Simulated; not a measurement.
Reactions of BFGeH5NO, SMILES `N[BH][GeH]([OH])[F]`.

Computed with an electronic-structure code on PBE0-D4/def2-TZVP structures; ΔE is electronic, products minus reactants. CBS: MP2 limit from def2 TZ/QZ plus the TZ coupled-cluster correction, frozen cores. This one scheme is used for every species, atoms too. Functionals use def2-TZVPP. B3LYP here is the variant with VWN-RPA as its local correlation; programs differ in this. Open shells (•) are unrestricted, without spin–orbit coupling. Spin–orbit coupling would lower the free atoms: a little for B, F, O; clearly for Ge. For Ge outer-core shells are correlated without core-valence functions, so the limit isn't a true one: a few kJ/mol of doubt a bond, and 10 to 20 or more in all where bonds break to atoms. Scalar relativity is left out up to krypton. One conformer a species, not always the lowest.

```
                                                             reaction  r2SCAN-D4 (kJ/mol)  B3LYP-D4 (kJ/mol)  CCSD/CBS(def2) (kJ/mol)  CCSD(T)/CBS(def2) (kJ/mol)
        `N[BH][GeH]([OH])[F]` + `N=CO` → `NB/N=C/O` + `[OH][GeH2][F]`                 -64                -63                      -59                         -57
                          `N[BH][GeH]([OH])[F]` → `NBF` + `[OH][GeH]`                  55                 30                       45                          49
              `N[BH][GeH]([OH])[F]` + `BC` → `[OH][GeH2][F]` + `BCBN`                  -8                 -4                       -6                          -5
  `N[BH][GeH]([OH])[F]` + dimethylamine → `CN(C)BN` + `[OH][GeH2][F]`                 -92                -92                      -90                         -90
               `N[BH][GeH]([OH])[F]` → B• + F• + Ge• + 5 H• + N• + O•                3579               3568                     3521                        3580
                           `N[BH][GeH]([OH])[F]` → `[F][GeH]` + `NBO`                  57                 28                       45                          51
 `N[BH][GeH]([OH])[F]` + `[SiH3]S` → `[OH][GeH]([F])[S][SiH3]` + `BN`                 -57                -56                      -54                         -55
            `N[BH][GeH]([OH])[F]` + `CBN` → `CBNBN` + `[OH][GeH2][F]`                 -67                -67                      -69                         -67
                           `N[BH][GeH]([OH])[F]` → `[NH2][GeH2][O]BF`                 -91                -92                      -96                         -93
`N[BH][GeH]([OH])[F]` + `OC[SiH2]F` → `NBOC[SiH2]F` + `[OH][GeH2][F]`                -110               -111                     -111                        -108
```

Largest T1 diagnostic: 0.016, for `[OH][GeH]`.

Wall-clock times of runs on species here (3 to 14 atoms): PBE0-D4/def2-TZVPP single point (20 runs), 0.45 to 4.9 s each on 2 to 4 threads, plus one NVIDIA H100 GPU for one of the runs; r2SCAN-D4/def2-TZVPP single point (20 runs), 0.8 to 7 s each on 2 to 4 threads, plus one NVIDIA H100 GPU for one of the runs; PBE0-D4/def2-TZVP relaxation (20 runs), 3 to 85 s each on 2 to 4 threads, plus one NVIDIA H100 GPU for one of the runs; PBE0-D4/def2-TZVP vibrational analysis (17 runs), 9 s to 3 min each on 2 to 4 threads. They ran on various AMD EPYC and Arm Neoverse processors (where recorded). Some hosts and some GPUs were shared, so the times are rough. The program was a development build.
